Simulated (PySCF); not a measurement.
Several orderings of computed values.

Each SMILES stands for a single optimised conformer of the isolated species, non-relativistic unless stated. Electronic properties by PySCF.

The conformers computed, where there is a choice (atom-mapped SMILES and torsion angles):
- `[CH2:1]=[C:2]([CH3:3])[CH2:4][CH2:5][O:6][SiH:7]([F:8])[F:9]`: C1–C2–C4–C5 -122°, C2–C4–C5–O6 68°, C4–C5–O6–Si7 -70°, C5–O6–Si7–F8 -158°
- `[CH3:1][SiH2:2]/[C:3]([F:4])=[CH:5]\[SiH2:6][O:7][SiH3:8]`: C1–Si2–C3–F4 -81°, C3–C5–Si6–O7 -47°, C5–Si6–O7–Si8 -171°
- `[CH3:1][Si@@H:2]([SiH3:3])[SiH2:4][C@@H:5]([F:6])[CH:7]=[O:8]`: C1–Si2–Si4–C5 -172°, Si2–Si4–C5–F6 -50°, Si4–C5–C7–O8 70°
- `[CH:1]#[C:2][SiH2:3]/[C:4]([CH2:5][F:6])=[C:7](/[CH3:8])[F:9]`: C2–Si3–C4–C5 -41°, Si3–C4–C5–F6 -127°
- `[F:1][CH2:2][C@@H:3]1[O:4][C@H:5]([F:6])[C@H:7]1[CH2:8][SiH3:9]`: F1–C2–C3–O4 -178°, C5–C7–C8–Si9 -75°

The conformers of `C#C[C@@H]1C[SiH2][C@@H](F)[C@@H]1F`, `CCO[C@H]1C=C[SiH2][SiH2]1` and `[SiH3]C[C@H]1C=CO[SiH2]C1` aren't listed.

Task: Rank by HOMO–LUMO gap, lowest first (PBE0/pcSseg-1 at GFN2-xTB geometries).
A. `CCO[C@H]1C=C[SiH2][SiH2]1`
B. `[SiH3]C[C@H]1C=CO[SiH2]C1`
C. `C=C(C)CCO[SiH](F)F`
D. `C#C[C@@H]1C[SiH2][C@@H](F)[C@@H]1F`
E. `C[SiH2]/C(F)=C\[SiH2]O[SiH3]`
F. `C[Si@@H]([SiH3])[SiH2][C@@H](F)C=O`

Result: F (6.35 eV), A (6.55 eV), E (6.82 eV), B (6.97 eV), C (7.51 eV), D (8.17 eV).

Task: Give the two extremes of that set in kcal/mol.

Result: `C[Si@@H]([SiH3])[SiH2][C@@H](F)C=O`: 146 kcal/mol; `C#C[C@@H]1C[SiH2][C@@H](F)[C@@H]1F`: 188 kcal/mol.

Task: Rank by smallest rotational constant, highest first (GFN2-xTB).
A. `C[SiH2]/C(F)=C\[SiH2]O[SiH3]`
B. `FC1=CC[C@@]([SiH3])(F)C=C1`
C. `C#C[SiH2]/C(CF)=C(/C)F`
D. `C1(F)=C[SiH2][C@](C)(F)C=C1`

Result: D (0.840 GHz), B (0.769 GHz), C (0.670 GHz), A (0.544 GHz).

Task: Rank by dipole moment, lowest first (PBE0/pcSseg-1 at GFN2-xTB geometries).
A. `C[SiH2]/C(F)=C\[SiH2]O[SiH3]`
B. `C[Si@@H]([SiH3])[SiH2][C@@H](F)C=O`
C. `C=C(C)CCO[SiH](F)F`
D. `FC1=CC[C@](F)([SiH3])C=C1`
E. `C#C[SiH2]/C(CF)=C(/C)F`
F. `C[C@@]1(F)C=CC(F)=C[SiH2]1`

Result: F (0.97 D), E (1.48 D), A (1.71 D), D (2.14 D), B (2.36 D), C (3.25 D).

Task: By how much do the two ends of that ranking differ?

Result: By 2.28 D, between `C=C(C)CCO[SiH](F)F` and `C[C@@]1(F)C=CC(F)=C[SiH2]1`.

Task: Rank by HOMO energy, lowest first (PBE0/pcSseg-1 at GFN2-xTB geometries).
A. `[SiH3]C[C@H]1C=CO[SiH2]C1`
B. `C[C@@]1(F)C=CC(F)=C[SiH2]1`
C. `FC1=CC[C@](F)([SiH3])C=C1`
D. `FC[C@@H]1O[C@H](F)[C@H]1C[SiH3]`
E. `C[SiH2]/C(F)=C\[SiH2]O[SiH3]`
F. `C1[C@H]([C@@H](F)[C@H](F)[SiH2]1)C#C`
G. `C#C[SiH2]/C(CF)=C(/C)F`

Result: D (-8.29 eV), F (-7.87 eV), E (-7.68 eV), G (-7.45 eV), B (-6.99 eV), C (-6.81 eV), A (-6.58 eV).

Time and hardware: 10 timed runs behind this (PBE0/pcSseg-1 NMR shielding; inputs of 17 to 20 atoms) took 37 to 92 s of wall time each (median 43 s), on one thread of various Arm Neoverse processors. The hosts were shared with other jobs, which can slow a run.
